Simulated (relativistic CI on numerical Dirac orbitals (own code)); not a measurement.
## Radial parameters of Es⁸²⁺

Computed by Dirac-Coulomb-Breit CI, separate exchange-only KLI orbitals for each configuration, QED by a radiative potential, unscaled Slater integrals (own radial code, finite nucleus).

Slater integrals F^k, G^k are unscaled and averaged over j, outside the closed core [Ne]; ζ comes from projecting the Hamiltonian with its Breit term on Σ l·s of the shell.

- 3s2 3p5: ζ(3p) = 8.0355e+06 cm⁻¹; <r>(3p) = 0.1265, <r^2>(3p) = 0.01873 (bohr units).
- 3s2 3p4 3d: F^2(3p,3p) = 752570, ζ(3p) = 8.0343e+06, F^2(3p,3d) = 767960, G^1(3p,3d) = 804180, G^3(3p,3d) = 539000, ζ(3d) = 976230 cm⁻¹; <r>(3p) = 0.1266, <r^2>(3p) = 0.01874, <r>(3d) = 0.115, <r^2>(3d) = 0.01526 (bohr units).
- 3s 3p5 3d: G^1(3s,3p) = 979370, ζ(3p) = 8.0356e+06, G^2(3s,3d) = 659800, F^2(3p,3d) = 767800, G^1(3p,3d) = 804060, G^3(3p,3d) = 538900, ζ(3d) = 979650 cm⁻¹; <r>(3s) = 0.1244, <r^2>(3s) = 0.01784, <r>(3p) = 0.1266, <r^2>(3p) = 0.01874, <r>(3d) = 0.115, <r^2>(3d) = 0.01527 (bohr units).

Averages of the first 10 configurations, taken without configuration mixing, which lowers the lowest level and can move excited configurations by several eV; other configurations of the list can lie among them:

| Configuration | Parity | States | Average energy above the lowest level (eV) |
| --- | --- | --- | --- |
| 3s2 3p5 | odd | 6 | 499.9 |
| 3s2 3p4 3d | even | 150 | 1543.1 |
| 3s 3p6 | even | 2 | 1843.8 |
| 3s 3p5 3d | odd | 120 | 2872.1 |
| 3s 3p4 3d2 | even | 1350 | 3913.1 |
| 3p6 3d | even | 10 | 4235.3 |
| 3s2 3p3 3d 4p | even | 1200 | 7182.7 |
| 3s2 3p4 4s | even | 30 | 5615.4 |
| 3s 3p4 3d 4s | even | 600 | 7977.0 |
| 3s2 3p4 4p | odd | 90 | 6140.6 |

Run time: the run behind this took 2.1 s (wall time) on one thread of Arm Neoverse N1. The host was shared, so the time is rough.
